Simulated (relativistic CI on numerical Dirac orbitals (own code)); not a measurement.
# Sensitivity of the levels of No43+ to α and to the nuclear radius

These numbers are calculated, not measured: Dirac-Coulomb-Breit CI, orbitals from a KLI potential per configuration, derivatives by finite differences, unscaled Slater integrals, QED left out (own radial code, finite nucleus).

CI space (outside the closed core [Ar] 3d10 4s2): 4p⁶4d¹⁰4f¹³, 4p⁶4d⁹4f¹⁴, 4p⁶4d¹⁰4f¹²5s, 4p⁶4d¹⁰4f¹¹5s², 4p⁶4d¹⁰4f¹²5p, 4p⁵4d¹⁰4f¹⁴, 4p⁶4d¹⁰4f¹²5d, 4p⁶4d⁹4f¹³5s. Levels of other configurations are missing.

With x = (α/α₀)² − 1 an excitation energy changes as ω = ω₀ + qx; K = 2q/ω₀ is the relative enhancement. Terms are leading LS components, so labels can repeat. The field-shift factor is F = δν/δ⟨r²⟩ for the transition from the lowest level.

Lowest level 4p⁶4d¹⁰4f¹³ ²F°7/2.

```tsv
Level	ω₀ (cm⁻¹)	q (cm⁻¹)	K	F (GHz/fm²)
4p⁶4d¹⁰4f¹³ ²F°5/2	176537	162600	1.84	34.2
4p⁶4d¹⁰4f¹²5s ⁴H13/2	2435756	-2.805e+06	-2.3	12200
4p⁶4d¹⁰4f¹²5s ²H11/2	2451476	-2.797e+06	-2.28	12100
4p⁶4d¹⁰4f¹²5s ⁴F9/2	2454646	-2.806e+06	-2.29	12200
4p⁶4d¹⁰4f¹²5s ²F7/2	2464699	-2.8e+06	-2.27	12100
4p⁶4d¹⁰4f¹²5s ²D5/2	2515135	-2.8e+06	-2.23	12200
4p⁶4d¹⁰4f¹²5s ²D3/2	2517839	-2.796e+06	-2.22	12200
4p⁶4d¹⁰4f¹²5s ⁴P1/2	2609156	-2.789e+06	-2.14	12200
4p⁶4d¹⁰4f¹²5s ⁴H11/2	2612565	-2.64e+06	-2.02	12200
4p⁶4d¹⁰4f¹²5s ⁴H9/2	2613189	-2.64e+06	-2.02	12200
4p⁶4d¹⁰4f¹²5s ⁴F7/2	2629316	-2.641e+06	-2.01	12200
4p⁶4d¹⁰4f¹²5s ²G9/2	2633555	-2.638e+06	-2	12200
4p⁶4d¹⁰4f¹²5s ⁴F5/2	2639735	-2.637e+06	-2	12200
4p⁶4d¹⁰4f¹²5s ²F7/2	2641847	-2.635e+06	-1.99	12200
4p⁶4d¹⁰4f¹²5s ⁴P5/2	2687549	-2.637e+06	-1.96	12200
4p⁶4d¹⁰4f¹²5s ⁴F3/2	2691151	-2.635e+06	-1.96	12200
4p⁶4d¹⁰4f¹²5s ²I13/2	2699200	-2.647e+06	-1.96	12200
4p⁶4d¹⁰4f¹²5s ²I11/2	2701001	-2.644e+06	-1.96	12200
4p⁶4d¹⁰4f¹²5s ⁴P3/2	2721282	-2.636e+06	-1.94	12200
4p⁶4d¹⁰4f¹²5s ²P1/2	2732137	-2.632e+06	-1.93	12200
4p⁶4d¹⁰4f¹²5s ⁴H7/2	2795656	-2.478e+06	-1.77	12200
4p⁶4d¹⁰4f¹²5s ²H9/2	2804521	-2.473e+06	-1.76	12200
4p⁶4d¹⁰4f¹²5s ²D3/2	2850775	-2.481e+06	-1.74	12200
```

At this charge energies of transitions that change n are usually good to better than 1 %, and those within a shell (Δn = 0) to a few per cent.
